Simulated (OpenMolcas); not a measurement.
Rn3+: from RASSCF to RASPT2

- Program: OpenMolcas 26.06
- Basis: ANO-RCC-VQZP [9s8p6d4f3g]
- Scalar Hamiltonian: DKH2, point nucleus
- Active space: 5 electrons in 9 orbitals (RAS2 6s 6p; RAS3 6d, at most 2 electrons)
- State averaging: 2S+1 = 4 odd, 1 root; 2S+1 = 2 odd, 11 roots; 2S+1 = 4 even, 3 roots; 2S+1 = 2 even, 8 roots
- Spin-orbit coupling: RASSI with atomic mean-field integrals over the reference wave functions, term energies averaged over their components

Methods on the same reference wave functions:
A. RASSCF
B. SS-RASPT2, IPEA 0.25 Eh, imaginary shift 0.1 Eh (closed shells correlated: 5d)
C. MS-RASPT2, IPEA 0.25 Eh, imaginary shift 0.1 Eh (closed shells correlated: 5d)

Energies in cm⁻¹ above 6s² 6p³ ²D°_3/2.

```json
{"Level": "6s² 6p³ ²D°_3/2 [53 %]", "A": "0.0", "B": "0.0", "C": "0.0"}
{"Level": "6s² 6p³ ²D°_5/2", "A": "8929", "B": "6700", "C": "6710"}
{"Level": "6s² 6p³ ²P°_1/2", "A": "19411", "B": "17730", "C": "17570"}
{"Level": "6s² 6p³ ²P°_3/2 [61 %]", "A": "44411", "B": "43120", "C": "43130"}
```

A puts 6s² 6p³ ⁴S°_3/2 [55 %] lowest. B puts 6s² 6p³ ⁴S°_3/2 [46 %] lowest. C puts 6s² 6p³ ⁴S°_3/2 [46 %] lowest.

Between B and C the level of the table that moves most is 6s² 6p³ ²P°_1/2, by 170 cm-1 (lowest in C, highest in B). Moves below CASPT2's spread within the term are not significant.

The lowest spin-free term lies below A's lowest term by 0.495 hartree in B, 0.495 hartree in C.

Term energies are means over components that CASPT2 splits; among the terms shown or strongly mixed into the levels shown the widest spread is 34 cm-1 (6s² 6p³ ²D°, C). The run also gave levels led by 6s 6p³ 6d, 6s² 6p² 6d, which use shells meant for correlation; these and all levels above them are left out. Spin-orbit splittings of 6p shells tend to come out small when the coupling is added on scalar orbitals. Levels of configurations outside the active space are missing. The table leaves out levels that lie high or whose names do not pair safely across all columns.

A share in square brackets marks a mixed level and gives the weight of the term that names it, the lowest over the columns. ° marks odd parity.

Time and hardware: of two timed runs behind this, the shorter took 39 s of wall time and the longer 51 s, on one thread (processor not recorded).
